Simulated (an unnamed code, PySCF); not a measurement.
The pair A = NH3 (SMILES N) (first 4 atoms), B = SiH4 (SMILES [SiH4]); geometry from B3LYP-D3(BJ)/def2-TZVP. The hydrogens of NH3 face SiH4 and its lone pair points away, so the energies are for this orientation, not for the contact of the lone pair with Si.
(charge 0, multiplicity 1):
| atom | x (Å) | y (Å) | z (Å) |
|---|---|---|---|
| N | 0.0695 | 0.1640 | -0.0073 |
| H | -0.7442 | 0.6433 | 0.3597 |
| H | 0.0378 | -0.7928 | 0.3247 |
| H | 0.8905 | 0.6013 | 0.3945 |
| Si | -0.0119 | 0.0308 | 3.6368 |
| H | 1.2233 | 0.7185 | 3.1991 |
| H | -0.0453 | -0.0233 | 5.1161 |
| H | -0.0317 | -1.3463 | 3.0951 |
| H | -1.1942 | 0.7738 | 3.1464 |

Correlated levels freeze the cores. Rows in 6-31G* carry no dispersion term and start afresh at each structure (6-31G* with six Cartesian d functions). MP2/6-31G* freezes PySCF's default core.

Run with the unnamed code with Gaussian orbitals; PySCF for 6-31G* rows.

Total energies (hartree), monomers frozen at their geometry in the pair:

| structure | MP2/6-31G* | MP2/aug-cc-pV(D+d)Z | CCSD(T)/aug-cc-pV(D+d)Z |
|---|---|---|---|
| AB | -347.6644528 | -347.7781061 | -347.8335904 |
| A in the pair's basis | -56.3578612 | -56.4051284 | -56.4256131 |
| B in the pair's basis | -291.3074880 | -291.3723616 | -291.4071728 |
| A | -56.3540958 | -56.4047330 | -56.4252082 |
| B | -291.3071073 | -291.3718175 | -291.4066323 |

### Question
Work out the interaction energy without and with the counterpoise correction, and the superposition error, for each level.

### Answer

E(AB) − E(A) − E(B), times 627.509 kcal/mol, with the monomers in their own basis and then in the pair's basis:
- MP2/6-31G*: -2.04 uncorrected, 0.56 corrected; the monomers gain 2.60 kcal/mol from borrowed functions
- MP2/aug-cc-pV(D+d)Z: -0.98 uncorrected, -0.39 corrected; the monomers gain 0.59 kcal/mol from borrowed functions
- CCSD(T)/aug-cc-pV(D+d)Z: -1.10 uncorrected, -0.50 corrected; the monomers gain 0.59 kcal/mol from borrowed functions
